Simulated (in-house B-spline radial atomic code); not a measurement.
Ionisation energies with and without relativity, with size and susceptibility from the Dirac run. Dirac energy differences include first-order Breit, QED and recoil terms. NIST's values go from ground level to ground level; the uncertainty of those that are theory runs from under 0.1 % in few-electron ions to several per cent in heavy many-electron ones. Computed with a radial B-spline atomic code at the basis-set limit: non-relativistic Hartree-Fock and Dirac-Hartree-Fock, averages of the configuration (point nuclei without relativity, finite nuclei with it).

For ions that NIST doesn't list, the configuration is carried over from the isoelectronic series.

```
 ion      configuration  configuration after  ionisation non-relativistic (eV)  ionisation Dirac Breit and QED (eV)  tabulated value (eV)  radius at density 0.001 (bohr)  diamagnetic susceptibility (10⁻⁶ cm³/mol)
 K6+       [Ne] 3s2 3p1             [Ne] 3s2                            116.65                               116.71                117.56                            2.41                                     -4.468
Zn6+           [Ar] 3d6             [Ar] 3d5                                 ?                                    ?                     ?                               ?                                          ?
Zr6+  [Ar] 3d10 4s2 4p4    [Ar] 3d10 4s2 4p3                            113.42                               113.92                   112                           2.658                                    -11.651
Mo6+  [Ar] 3d10 4s2 4p6    [Ar] 3d10 4s2 4p5                                 ?                                    ?                     ?                               ?                                          ?
Rh6+           [Kr] 4d3             [Kr] 4d2                             96.56                                95.68                    97                           2.644                                    -13.854
Te6+          [Kr] 4d10             [Kr] 4d9                            124.60                               123.34                 124.2                           2.438                                    -14.495
Rg6+      [Rn] 5f14 6d5        [Rn] 5f14 6d4                             86.12                                82.97                     -                           3.074                                    -33.035
```

Task: Fill in the row of Zn6+.

Result: ionisation non-relativistic (eV): 138.93; ionisation Dirac Breit and QED (eV): 138.25; tabulated value (eV): 133.9; radius at density 0.001 (bohr): 2.082; diamagnetic susceptibility (10⁻⁶ cm³/mol): -6.4528.

Task: Fill in the row of Mo6+.

Result: ionisation non-relativistic (eV): 124.81; ionisation Dirac Breit and QED (eV): 125.43; tabulated value (eV): 125.638; radius at density 0.001 (bohr): 2.58; diamagnetic susceptibility (10⁻⁶ cm³/mol): -12.365.

Timing: 28 timed runs behind this took 0.03 to 1.8 s of wall time each (median 0.51 s), on one thread (processor not recorded).
